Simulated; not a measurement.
A geometry optimisation was started from the structure below. C2H7FSi (intended: SMILES FCC[SiH3]), torsions set: F1-C2-C3-Si4 = -60 deg, C2-C3-Si4-H9 = 60 deg.

```xyz
11

F     -1.4168     1.2624    -0.7277
C     -1.2556    -0.1062    -0.6010
C     -0.2844    -0.4246     0.5306
Si     1.4028     0.3311     0.2175
H     -0.8852    -0.5265    -1.5604
H     -2.2430    -0.5616    -0.3762
H     -0.1669    -1.5253     0.6174
H     -0.6845    -0.0327     1.4894
H      1.2765     1.7922     0.1106
H      1.9567    -0.2074    -1.0337
H      2.3003    -0.0015     1.3336
```
Charge 0, spin multiplicity 1.

The numbers are results of PBE0/def2-TZVP, restricted, not measurements.

After 10 energy evaluations the energy has fallen by 0.057 eV and the intended bonds are there. The end point (C1): minimum. The set torsions now read -54, 71°.

Final geometry:
Distances (Å): F1–C2 1.388, C2–C3 1.510, C2–H5 1.095, C2–H6 1.094, C3–Si4 1.886, C3–H7 1.096, C3–H8 1.095, Si4–H9 1.484, Si4–H10 1.489, Si4–H11 1.488; angles (°): F1–C2–C3 110.3, F1–C2–H5 107.3, F1–C2–H6 107.1, C3–C2–H5 111.3, C3–C2–H6 112.0, H5–C2–H6 108.7, C2–C3–Si4 114.3, C2–C3–H7 108.4, C2–C3–H8 110.2, Si4–C3–H7 108.0, Si4–C3–H8 109.1, H7–C3–H8 106.6, C3–Si4–H9 112.0, C3–Si4–H10 109.6, C3–Si4–H11 108.9, H9–Si4–H10 109.1, H9–Si4–H11 108.6, H10–Si4–H11 108.6.

Another start of this set ends 0.034 eV lower at this level (same bonds; that end against this one: another conformation, F–C–C–Si torsions 180° against 54°; Cs). Bonds are judged by distance (1.2 times the sum of covalent radii, 1.32 for bridging hydrogen, 1.5 where pieces are held stiffly; atoms across a flat four-ring of two O, N, S or halogen bridges, and doubly bridged s-block atoms, are not joined).
